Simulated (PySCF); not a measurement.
A species of formula C7H15OP has this rotational fingerprint, computed with PBE0/pcSseg-1 in PySCF (dipole) on a GFN2-xTB geometry, gas phase:

- Rotational constants: A = 2373, B = 944.5, C = 747.0 MHz
- Dipole components: |μa| = 1.10 D, |μb| = 0.75 D, |μc| = 0.17 D
- Inertial defect: -71.51 u·Å²
- κ: -0.76

Problem. Which structure is it? (One computed conformer of each.)
A. `[OH:1][CH2:2][P:3]1[CH2:4][CH2:5][CH2:6][CH2:7][CH2:8][CH2:9]1` with H–O1–C2–P3 -59°, O1–C2–P3–C4 -167°, C2–P3–C4–C5 -175°, P3–C4–C5–C6 -36°, C4–C5–C6–C7 -54°, C5–C6–C7–C8 101°
B. `[CH2:1]=[C:2]([CH3:3])[P:4]([CH3:5])[CH2:6][CH2:7][CH2:8][OH:9]` with C1–C2–P4–C5 11°, C2–P4–C6–C7 150°, P4–C6–C7–C8 58°, C6–C7–C8–O9 57°, C7–C8–O9–H 57°
C. `[CH3:1][CH2:2][CH2:3][P@:4]([CH3:5])(=[O:6])[CH:7]1[CH2:8][CH2:9]1` with C1–C2–C3–P4 67°, C2–C3–P4–C5 60°, C3–P4–C7–C8 157°
D. `[CH3:1][C:2](=[O:3])[CH2:4][P:5]([CH3:6])[CH:7]([CH3:8])[CH3:9]` with C1–C2–C4–P5 70°, C2–C4–P5–C6 66°, C4–P5–C7–C8 -168°
E. `[CH3:1][CH2:2][C@@H:3]1[CH2:4][CH2:5][C@H:6]([CH3:7])[P@H:8]1=[O:9]` with C1–C2–C3–C4 178°, C2–C3–C4–C5 -160°, C3–C4–C5–C6 51°, C4–C5–C6–C7 83°, C5–C6–P8–O9 -110°
F. `[CH3:1][CH2:2][CH2:3][P:4]1[CH2:5][CH2:6][O:7][CH2:8][CH2:9]1` with C1–C2–C3–P4 -178°, C2–C3–P4–C5 -78°, C3–P4–C5–C6 -155°, P4–C5–C6–O7 65°, C5–C6–O7–C8 -66°, C6–O7–C8–C9 66°

Solution. A. It is OCP1CCCCCC1, an asymmetric top, point group C1. The candidates at the same level (rigid rotor, commonest isotopes):

```tsv
SMILES	A (MHz)	B (MHz)	C (MHz)	μa (D)	μb (D)	μc (D)	Δ (u·Å²)	point group	rotor
CC(=O)CP(C)C(C)C	2505	760.9	680.8	2.26	1.28	0.49	-123.66	C1	near-prolate asymmetric top
OCP1CCCCCC1	2373	944.5	747.0	1.10	0.75	0.17	-71.51	C1	asymmetric top
CCC[P@](C)(=O)C1CC1	2441	868.2	818.5	0.27	0.77	3.63	-171.66	C1	near-prolate asymmetric top
C=C(C)P(C)CCCO	2536	767.9	652.1	0.51	1.44	1.39	-82.38	C1	asymmetric top
CCCP1CCOCC1	3216	689.6	624.5	1.13	0.12	0.30	-80.81	C1	near-prolate asymmetric top
CC[C@@H]1CC[C@H](C)[P@H]1=O	1986	1111	880.1	0.96	3.71	1.51	-135.27	C1	asymmetric top
```

`CCC[P@](C)(=O)C1CC1` has C 10 % too high; `CCCP1CCOCC1` has A 36 % too high; `CC(=O)CP(C)C(C)C` has B 19 % too low; `CC[C@@H]1CC[C@H](C)[P@H]1=O` has C 18 % too high; `C=C(C)P(C)CCCO` has B 19 % too low. No structure here is proved a minimum.

Cost: 6 timed runs behind this (PBE0/pcSseg-1 NMR shielding; inputs of 24 atoms) needed 44 s to 2.6 min of wall time each (median 98 s), on one thread of Arm Neoverse V2 or Intel Xeon Platinum 8488C (where recorded). Some hosts were shared with other jobs.
